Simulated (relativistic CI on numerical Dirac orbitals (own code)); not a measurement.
**Np61+: computed level list**

Computed by Dirac-Coulomb-Breit CI, KLI orbitals optimised for each configuration, model QED (radiative potential, 1s self-energy scaled to tabulated hydrogen-like ionisation energies), unscaled Slater integrals (own radial code, finite nucleus).

Configuration list (outside the closed core [Ar] 3d10): 4s²4p², 4s4p³, 4s²4p4d, 4p⁴, 4s²4d², 4s²4p4f, 4s4p²4d, 4s²4f², 4s4p²4f, 4p²4d², 4s²4d4f, 4p³4d, 4s4p4d², 4p²4f², 4p³4f, 4s4p4d4f. Levels of other configurations are missing.

The lowest level is 4s²4p² ³P0, with 68 % of that term; Hund's rules for 4s²4p² give ³P with J = 0, in agreement.

```
No.    Configuration  Term  J   E (eV)    %  Landé g       jj configuration (%)
  1           4s²4p²    ³P  0     0.00   68                       4p1/2^2 (100)
  2           4s²4p²    ³P  1   324.17  100    1.492          4p1/2 4p3/2 (100)
  3           4s²4p²    ¹D  2   330.11   65    1.163          4p1/2 4p3/2 (100)
  4       4s4p³(2P°)   ³P°  2   474.47   48    1.518              4s 4p3/2 (98)
  5       4s4p³(2D°)   ³D°  1   495.32   30    1.102              4s 4p3/2 (94)
  6          4s²4p4d   ³F°  2   546.12   75    0.754           4p1/2 4d3/2 (99)
  7          4s²4p4d   ³D°  1   574.34   49    0.846           4p1/2 4d3/2 (94)
  8          4s²4p4d   ³P°  2   627.59   47    1.286           4p1/2 4d5/2 (98)
  9          4s²4p4d   ³F°  3   628.95   50    1.106           4p1/2 4d5/2 (99)
 10           4s²4p²    ³P  2   658.93   65    1.318               4p3/2^2 (99)
 11           4s²4p²    ¹S  0   671.89   67                        4p3/2^2 (99)
 12  4s4p²(1S)<2S>4d    ³D  1   698.10   46    0.457      4s 4p1/2^2 4d3/2 (99)
 13  4s4p²(1S)<2S>4d    ³D  2   703.80   30    1.122      4s 4p1/2^2 4d3/2 (98)
 14  4s4p²(1S)<2S>4d    ³D  3   775.79   36    1.339      4s 4p1/2^2 4d5/2 (98)
 15  4s4p²(3P)<4P>4d    ³F  2   787.38   27    1.032      4s 4p1/2^2 4d5/2 (97)
 16       4s4p³(2D°)   ³D°  2   791.97   49    1.549      4s 4p1/2 4p3/2^2 (98)
 17       4s4p³(2D°)   ³D°  3   805.11   97    1.319      4s 4p1/2 4p3/2^2 (97)
 18       4s4p³(2P°)   ³P°  0   813.12   95               4s 4p1/2 4p3/2^2 (95)
 19       4s4p³(2P°)   ³P°  1   824.74   43    1.298      4s 4p1/2 4p3/2^2 (95)
 20       4s4p³(2D°)   ¹D°  2   826.52   70    1.084      4s 4p1/2 4p3/2^2 (91)
 21       4s4p³(4S°)   ³S°  1   829.06   36    1.340      4s 4p1/2 4p3/2^2 (98)
 22          4s²4p4f    ³G  3   866.14   72    0.817           4p1/2 4f5/2 (99)
 23          4s²4p4f    ³F  2   875.08   46    0.876           4p1/2 4f5/2 (98)
 24          4s²4p4f    ³D  3   892.12   52    1.196           4p1/2 4f7/2 (98)
 25          4s²4p4f    ³G  4   892.43   42    1.078           4p1/2 4f7/2 (99)
 26          4s²4p4d   ³D°  2   894.26   49    1.051           4p3/2 4d3/2 (91)
 27          4s²4p4d   ³F°  3   896.17   48    1.081           4p3/2 4d3/2 (97)
 28          4s²4p4d   ³P°  0   896.75   95                    4p3/2 4d3/2 (95)
 29          4s²4p4d   ³P°  1   896.83   54    1.099           4p3/2 4d3/2 (95)
 30          4s²4p4d   ³F°  4   945.80   99    1.242           4p3/2 4d5/2 (99)
 31          4s²4p4d   ³P°  2   953.77   44    1.228           4p3/2 4d5/2 (97)
 32          4s²4p4d   ³D°  3   971.01   62    1.206           4p3/2 4d5/2 (97)
 33              4p⁴    ³P  2   974.97   58    1.302               4p3/2^2 (86)
 34          4s²4p4d   ¹P°  1   975.58   63    1.069           4p3/2 4d5/2 (98)
 35              4p⁴    ¹S  0   986.54   55                        4p3/2^2 (85)
 36  4s4p²(3P)<4P>4d    ⁵D  0  1008.62   80           4s 4p1/2 4p3/2 4d3/2 (93)
 37  4s4p²(3P)<4P>4d    ⁵D  1  1008.73   51    1.125  4s 4p1/2 4p3/2 4d3/2 (99)
 38  4s4p²(3P)<4P>4d    ⁵F  2  1009.70   43    1.077  4s 4p1/2 4p3/2 4d3/2 (94)
 39  4s4p²(3P)<4P>4d    ⁵F  3  1013.68   42    1.127  4s 4p1/2 4p3/2 4d3/2 (98)
 40  4s4p²(1S)<2S>4f   ³F°  2  1020.35   44    0.639      4s 4p1/2^2 4f5/2 (99)
 41  4s4p²(1S)<2S>4f   ³F°  3  1022.10   29    1.063      4s 4p1/2^2 4f5/2 (97)
 42  4s4p²(1D)<2D>4d    ³G  4  1025.78   32    1.156  4s 4p1/2 4p3/2 4d3/2 (96)
 43  4s4p²(3P)<2P>4d    ³F  2  1036.23   63    0.916  4s 4p1/2 4p3/2 4d3/2 (93)
 44  4s4p²(3P)<4P>4d    ³D  3  1041.03   30    1.217  4s 4p1/2 4p3/2 4d3/2 (96)
 45  4s4p²(1D)<2D>4d    ³P  1  1042.11   21    1.327  4s 4p1/2 4p3/2 4d3/2 (98)
```

Energies count from the lowest computed level; ° marks odd parity. Percentages are summed over parent terms; the parents shown are those of the largest component, closed shells are left out there, and <> holds an intermediate term. Filled j subshells are mostly left out of the jj labels.

The mean weight of the leading LS term, summed over parents, in these 45 levels is 55 %, and that of the leading jj configuration (from the same eigenvectors) 96 %, so the LS labels are nominal.

At this charge energies of transitions that change n are usually good to better than 1 %, and those within a shell (Δn = 0) to a few per cent.

LS names give the leading component of a level, which can be under half, so a name can repeat, a term be missing and a line seem to break the LS rules.

Time and hardware: the calculation behind this took 1.6 s of wall time on one thread (processor not recorded).
